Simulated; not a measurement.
Lr, 103 electrons, occupied as [Hg] 5f14 6p5 7s2 7p1 6f1 (not the ground configuration). All-electron calculation, Dirac Kohn-Sham, B86b exchange with PBE correlation, spin-unpolarised, spherical densities, point nucleus; open shells fill j = l - 1/2 first. Program: a radial shooting solver on a logarithmic mesh with Libxc functionals.

Spin-orbit splittings of the eigenvalues, e(l+1/2) - e(l-1/2), with zeta = 2 splitting/(2l+1) and mean radii in bohr:

| shell | occ. | splitting (eV) | zeta (eV) | <r> j=l-1/2 | <r> j=l+1/2 |
|---|---|---|---|---|---|
| 2p | 6 | 6847 | 4565 | 0.03730 | 0.04918 |
| 3p | 6 | 1624 | 1083 | 0.1149 | 0.1361 |
| 3d | 10 | 303.5 | 121.4 | 0.1165 | 0.1225 |
| 4p | 6 | 446.7 | 297.8 | 0.2619 | 0.3018 |
| 4d | 10 | 77.58 | 31.03 | 0.2947 | 0.3059 |
| 4f | 14 | 21.93 | 6.265 | 0.2873 | 0.2926 |
| 5p | 6 | ? | ? | 0.5500 | 0.6332 |
| 5d | 10 | 17.28 | 6.913 | 0.6871 | 0.7149 |
| 5f | 14 | 2.686 | 0.7673 | 0.9642 | 0.9954 |
| 6p | 5 | 19.10 | 12.73 | 1.289 | 1.554 |
| 6f | 1 | 0.0002337 | 0.00006678 | 16.62 | 16.63 |
| 7p | 1 | 1.938 | 1.292 | 3.654 | 4.348 |

Estimate the 5p splitting.

Answer. 118.5 eV (zeta = 79.02 eV).

Run time: the calculation behind this took 0.26 s on one thread (processor not recorded).
